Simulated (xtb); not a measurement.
xtb input:

```bash
xtb mol.xyz --gfn 2 --ohess tight --chrg 0 --uhf 1
```
mol.xyz:
```
4

Zr    -0.01764277     0.00257476    -0.00213132
F      1.78326087    -0.25371602    -0.18257803
F     -0.84128177    -0.40773657     1.54246204
F     -0.92967880     0.70403968    -1.39760811
```

What final total energy does it print?

-16.00303 Eh (GFN2-xTB).
